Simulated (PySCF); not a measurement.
Calculation: PySCF with TPSSh-D3(BJ)/def2-TZVP // PBE-D3(BJ)/def2-SVP. All species are isolated molecules in the gas phase. One relaxed conformer stands for a flexible species; it need not be the lowest. 

Reference species: [Mo(Cl)6] (neutral, multiplicity 1).

| Quantity | Result |
|---|---|
| coordination number | 6 |
| HOMO | -8.49 eV |
| HOMO–LUMO gap | 2.27 eV |

After one change: the coordination number is nearly the same; the HOMO rises by 0.79 eV; the HOMO–LUMO gap increases by 0.08 eV.

### Question
Name the change that produced these shifts. The new species is one of these.
(A) [Mo(Cl)(CH3)5]
(B) [Mo(Cl)4(CH3)2]
(C) [Mo(CH3)6]
(D) [Mo(Cl)2(CH3)4]

### Answer
B, [Mo(Cl)4(CH3)2]
